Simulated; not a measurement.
All-electron atom: Hf IV in [Xe] 4f14 6p1 (not the ground configuration). Calculated with a radial shooting solver on a logarithmic mesh with Libxc functionals: scalar-relativistic Kohn-Sham, PBE, spin-polarised, spherical densities, finite nucleus; open shells are filled with parallel spins first (spin-orbit coupling, left out, can overturn this in heavy ions); Fermi nuclear charge, rms radius 5.347 fm.

X-ray form factor f0, the Fourier transform of the density (f0(0) = 69):

sin(theta)/lambda (1/angstrom),f0 (electrons)
0.05,68.274
0.1,66.340
0.15,63.683
0.2,60.655
0.25,57.434
0.3,54.135
0.4,47.755
0.5,42.148
0.6,37.413
0.8,29.958
1,24.480
1.25,19.841
1.5,16.957
2,13.419

The calculation behind this took 0.32 s on one thread of Arm Neoverse V2. The host was shared with other jobs, which can slow a run.
